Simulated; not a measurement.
A run for the program: U-B3LYP/cc-pV(T+d)Z on AlH5O2 (SMILES O.[OH][AlH2]), a point of a bond scan (R = 1.426 Å). Files ending in .json are basis or fitting sets from the Basis Set Exchange.

Input:
```yaml
crystal:
  periodic: [false, false, false]
  atoms:
    - {symbol: Al, position_ang: [0.63692755, -0.33807425, -0.21650134]}
    - {symbol: H, position_ang: [1.12711107, -1.48660707, 0.47100267]}
    - {symbol: H, position_ang: [1.63708861, 0.67314437, -0.92459902]}
    - {symbol: O, position_ang: [-0.97879255, -0.43238693, -0.86834801]}
    - {symbol: H, position_ang: [-1.40640006, -1.25386387, -1.10928588]}
    - {symbol: O, position_ang: [-0.12701361, 0.91550239, 1.16270811]}
    - {symbol: H, position_ang: [-1.04335860, 0.90073738, 0.82909523]}
    - {symbol: H, position_ang: [0.19748522, 1.82424557, 1.11703438]}
basis:
  gaussian:
    orbitals: cc-pV_T+d_Z.json
hamiltonian:
  xc: {name: B3LYP}
magnetization: {spin_polarized: true, initial_magnetization: 0}
```

The head of its log:

```
WARN dft: RAYON_NUM_THREADS=1 ignored (pool sized by the plan → 1); use --threads N
Functional definition: B3LYP
integrals: 0.07 GiB planned
945 factors; their error is unknown
mean field: 0.83 GiB planned
mean field evaluation 1: about -10768.0363 eV, gradient 5.4e1 eV
mean field evaluation 2: about -10745.2403 eV, gradient 9.3e1 eV
```

Task: Give the final energy of this run.

Result: -396.0487 hartree.
